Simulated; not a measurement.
System: GeF$_{2}$ (charge 0, triplet). SMILES: [F][Ge][F]
Coordinates optimised at B3LYP-D3(BJ)/def2-TZVP:
```xyz
3

Ge     0.0018    -0.0023     0.3428
F      0.7118     1.2940    -0.6045
F     -0.7182    -1.2858    -0.6143
```
Charge 0, spin multiplicity 3.

Wanted: vertical ionisation energy (to the doublet state of charge +1; each state is the SCF solution reached for its spin), in eV. Correlated levels leave the core frozen; radicals and triplets are spin-unrestricted; no spin-orbit term is included. The frozen core is the preceding noble-gas configuration, with the filled d and f shells of earlier blocks. Non-relativistic. CBS(X,Y): correlation extrapolated as X^-3; Hartree-Fock from the larger set. The bracket is a focal-point correction in the basis named.

RI-MP2/CBS(aug-cc-pVTZ,aug-cc-pVQZ)+[CCSD(T)-MP2]/aug-cc-pVTZ gives 8.03 eV.

**Question.** Another calculation gave 8.01 eV. Which level was it?
A. PBE0/def2-TZVPD
B. PBE/def2-TZVPD
C. SVWN5/def2-TZVPD

**Answer.** A, PBE0/def2-TZVPD. The others give 7.76 (PBE), 7.87 (SVWN5) eV.
